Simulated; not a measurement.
Basis sets compared for GaEt3 (C6H15Ga). Charge 0, multiplicity 1. Geometry PBE-D4/def2-SVP. The program on 4 threads of Arm Neoverse V2 on a shared host; times are rough, and most runs start from earlier orbitals.

```xyz
22

C     0.555    1.427   -0.544
C    -0.605    2.432   -0.623
C    -1.583   -1.272   -0.506
C    -1.811   -1.109   -2.016
C     1.131   -1.217    1.657
C     2.356   -0.431    2.138
Ga    0.051   -0.361    0.208
H     0.960    1.236   -1.565
H     1.402    1.846    0.039
H    -0.302    3.393   -1.093
H    -1.458    2.039   -1.216
H    -1.007    2.683    0.382
H    -2.444   -0.843    0.058
H    -1.556   -2.346   -0.221
H    -2.758   -1.582   -2.357
H    -1.859   -0.040   -2.316
H    -0.994   -1.568   -2.612
H     1.423   -2.227    1.288
H     0.432   -1.423    2.500
H     2.910   -0.956    2.947
H     3.081   -0.252    1.316
H     2.077    0.568    2.535
```

Another isomer (singlet) lies 0.38 eV lower at PBE0-D4/def2-TZVP; other spin states weren't run for this one.

Binding counts from free atoms (C triplet, Ga doublet, H doublet) in the same basis, without a counterpoise term.

| level | functions | energy (Eh) | HOMO (eV) | LUMO (eV) | binding per atom (eV) | wall time |
| --- | --- | --- | --- | --- | --- | --- |
| PBE-D4/def2-SVP | 191 | -2161.4695 | -5.56 | -1.40 | 3.98 | 2.5 s |
| PBE0-D4/def2-SVP | 191 | -2161.5645 | -6.78 | -0.61 | 3.95 | 4.1 s |

Q: Estimate the rows for PBE-D4/def2-TZVP (with forces), PBE0-D4/def2-TZVP.

A: 
| level | functions | energy (Eh) | HOMO (eV) | LUMO (eV) | binding per atom (eV) | wall time |
| --- | --- | --- | --- | --- | --- | --- |
| PBE-D4/def2-TZVP (with forces) | 324 | -2161.9765 | -5.63 | -1.48 | 3.95 | 5.5 s |
| PBE0-D4/def2-TZVP | 324 | -2162.0616 | -6.81 | -0.67 | 3.91 | 9 s |
